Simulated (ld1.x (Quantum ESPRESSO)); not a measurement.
## praseodymium: excitation energies, all-electron against ultrasoft

Pr, ultrasoft, made with ld1.x (Quantum ESPRESSO) 7.5 (revPBE, fully relativistic). Core [Kr] 4d10, reference 4f3 5s2 5p6 5d0 6s2 6p0. Waves: 5s (bound): rcut 2.30, rcutus 2.60 bohr; 6s (bound): rcut 2.30, rcutus 2.60 bohr; 5p (bound): rcut 3.20, rcutus 3.35 bohr; 6p (bound, empty): rcut 3.20, rcutus 3.35 bohr; 5d (bound, empty): rcut 3.65, rcutus 3.95 bohr; 5d channel at 3.1 Ry: rcut 3.65, rcutus 3.95 bohr; 4f (bound): rcut 1.35, rcutus 1.75 bohr; 4f channel at 4.5 Ry: rcut 1.35, rcutus 1.75 bohr. Local part: all-electron potential smoothed inside 2.65 bohr (lloc = -1). Core correction: none. Augmentation charge: PSQ, inside the norm-conserving radii.

Open shells are filled in proportion to 2j + 1 (rel_dist='average').

Energies are relative to the spin-unpolarised reference configuration 4f3 5s2 5p6 5d0 6s2 6p0; without spin polarisation the order of configurations can differ from experiment. Not all tests gave a result: test run stopped at test 4 of 7 (negative rho).

Its overlap operator is not positive definite in a basis up to 400 Ry (lowest eigenvalue p1/2 -1.19, p3/2 -0.70), so the file is unfit for use: the generalised eigenproblem breaks down once the basis is large enough, and its test numbers describe a broken file.

```csv
valence configuration,charge,ΔE all-electron (eV),error AE − PS (meV)
4f3 5s2 5p6 5d0 6s1 6p0,+1,5.647,+1.3
4f3 5s2 5p6 5d0 6s0 6p0,+2,16.158,-5.4
4f2 5s2 5p6 5d0 6s0 6p0,+3,37.617,-1066
```

These tests converged, but a pseudo level misses the all-electron one widely, so the file describes the atom poorly there or has found another state: 4f2 5s2 5p6 5d0 6s0 6p0: empty 6p by 2.5 eV (a node warning on the way).

A Bessel basis up to 400 Ry misses an occupied level by 0.02 Ry, so cutoffs and ghosts were not judged.

The run behind this needed 3.1 s (wall time) on one thread (processor not recorded).
